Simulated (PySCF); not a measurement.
Species: C₄H₉ClGe.
Z-matrix (Å and degrees, PBE0-D3(BJ)/def2-SVP geometry), rows numbered from 1:
```
C 
C   1  1.4963
C   2  1.3409  1  123.63
Cl  3  1.7298  2  124.52  1    -0.89
C   2  1.4988  1  117.15  3  -179.46
Ge  5  1.9753  2  113.44  1    74.85
H   1  1.0968  2  111.73  3     2.03
H   1  1.1029  2  110.21  3  -118.73
H   1  1.1022  2  111.01  3   123.34
H   3  1.0923  2  122.56  1   179.32
H   5  1.1029  2  110.53  1   -45.61
H   5  1.1007  2  111.40  1  -164.79
H   6  1.5391  5  109.27  2    54.43
H   6  1.5412  5  109.14  2   174.31
H   6  1.5406  5  110.94  2   -65.98
```

Method used: PBE0-D3(BJ)/def2-SVP geometry optimisation, gas phase in PySCF 2.14.0.

Take the most abundant isotopes and a rigid rotor. The values belong to one conformer with, in the numbering `[CH3:1]/[C:2](=[CH:3]\[Cl:4])[CH2:5][GeH3:6]`, C1–C2–C5–Ge6 75°.

**Question.** What are A, B and C (cm⁻¹)?

**Answer.** Ia = 108.65, Ib = 791.63, Ic = 826.95 u·Å²; 505379 MHz·u·Å²/I gives 4651, 638.4 and 611.1 MHz, that is A = 0.15516, B = 0.02129, C = 0.02039 cm⁻¹.

**Question.** What kind of rotor is it?

**Answer.** A near-prolate asymmetric top; Ray's κ = -0.987.

**Question.** What does the inertial defect say?

**Answer.** Not planar: Δ = Ic − Ia − Ib = -73.32 u·Å². For a rigid frame Δ = −2 Σ m c², so Σ m c² = 36.66 u·Å² lies off the ab plane: 11.56 from hydrogen and 25.10 from heavier atoms. The atom farthest from that plane is 1.79 Å away.

**Question.** Give the other two planar moments, Paa and Pbb, and the rms extents of the mass along the axes.

**Answer.** Paa = Σ m a² = (Ib + Ic − Ia)/2 = 754.97 and Pbb = Σ m b² = (Ia + Ic − Ib)/2 = 71.99 u·Å². With the mass M = 165.96 u, the rms extents √(P/M) along a, b and c are 2.13, 0.66, 0.47 Å.

**Question.** Give the coordinates in the principal-axis frame, origin at the centre of mass.

**Answer.** The sense of each axis is arbitrary; atoms in the order of the calculation.
| atom | mass (u) | a (Å) | b (Å) | c (Å) |
| --- | --- | --- | --- | --- |
| C1 | 12.000 | 0.982 | -1.761 | 0.252 |
| C2 | 12.000 | 0.793 | -0.446 | -0.435 |
| C3 | 12.000 | 1.731 | 0.511 | -0.477 |
| Cl4 | 34.969 | 3.288 | 0.391 | 0.268 |
| C5 | 12.000 | -0.530 | -0.203 | -1.096 |
| Ge6 | 73.921 | -1.987 | 0.184 | 0.181 |
| H7 | 1.008 | 1.961 | -1.827 | 0.742 |
| H8 | 1.008 | 0.898 | -2.586 | -0.475 |
| H9 | 1.008 | 0.199 | -1.927 | 1.010 |
| H10 | 1.008 | 1.579 | 1.462 | -0.993 |
| H11 | 1.008 | -0.836 | -1.084 | -1.684 |
| H12 | 1.008 | -0.482 | 0.652 | -1.788 |
| H13 | 1.008 | -1.573 | 1.359 | 1.084 |
| H14 | 1.008 | -3.260 | 0.556 | -0.604 |
| H15 | 1.008 | -2.290 | -1.046 | 1.058 |

**Question.** Where do the levels up to J = 5 lie, in MHz?

**Answer.** Above 0(0,0):
J = 1: 1(0,1) 1250, 1(1,1) 5263, 1(1,0) 5290
J = 2: 2(0,2) 3748, 2(1,2) 7734, 2(1,1) 7816, 2(2,1) 19856, 2(2,0) 19856
J = 3: 3(0,3) 7497, 3(1,3) 11442, 3(1,2) 11606, 3(2,2) 23604, 3(2,1) 23605, 3(3,1) 43738, 3(3,0) 43738
J = 4: 4(0,4) 12493, 4(1,4) 16385, 4(1,3) 16658, 4(2,3) 28602, 4(2,2) 28604, 4(3,2) 48736, 4(3,1) 48736, 4(4,1) 76923, 4(4,0) 76923
J = 5: 5(0,5) 18738, 5(1,5) 22564, 5(1,4) 22973, 5(2,4) 34850, 5(2,3) 34854, 5(3,3) 54984, 5(3,2) 54984, 5(4,2) 83171, 5(4,1) 83171, 5(5,1) 119411, 5(5,0) 119411

**Question.** Which lines would a microwave search look for?

**Answer.** The dipole components are |μa| = 1.33 D, |μb| = 0.47 D, |μc| = 0.84 D. Intensities carry the squares of the components, which stand as 1.00 : 0.12 : 0.40 (a : b : c). Some lines, for components of 0.1 D or more:

```tsv
type	branch	J(Ka,Kc)	MHz	lower level (cm⁻¹)
b	R	5(0,5) ← 4(1,4)	2353	0.547
c	Q	1(1,1) ← 1(0,1)	4013	0.042
b	Q	3(1,2) ← 3(0,3)	4109	0.250
a	R	4(3,1) ← 3(3,0)	4998	1.459
a	R	4(2,2) ← 3(2,1)	4999	0.787
a	R	5(2,4) ← 4(2,3)	6247	0.954
a	R	5(4,1) ← 4(4,0)	6248	2.566
a	R	5(3,3) ← 4(3,2)	6248	1.626
a	R	5(2,3) ← 4(2,2)	6250	0.954
b	Q	3(2,2) ← 3(1,3)	12162	0.382
b	R	3(2,2) ← 2(1,1)	15788	0.261
c	R	3(2,1) ← 2(1,1)	15789	0.261
c	Q	4(3,2) ← 4(2,2)	20132	0.954
c	Q	4(4,1) ← 4(3,1)	28187	1.626
```

**Question.** Estimate the classical rotational partition function at 50 K, 200 K and 298.15 K.

**Answer.** Point group C1, symmetry number σ = 1; q = (√π/σ)·√((kT/h)³/(ABC)), k/h = 20836.6 MHz/K: 44200 at 50 K, 354000 at 200 K, 644000 at 298.15 K.

Whether it is a minimum is left open (no frequencies). These are rigid-rotor constants of the computed structure; measured ground-state constants (B0) also hold zero-point vibration. A rigid rotor knows nothing of internal rotation, which can split or shift real lines. Quadrupole hyperfine structure (35Cl) is left out.

The run took 61 s wall on an Arm Neoverse V1 with one thread, shared host with 32 logical CPUs at a one-minute load of 17, and the process peaked at 0.69 GiB of memory. That covers the optimisation of the geometry.
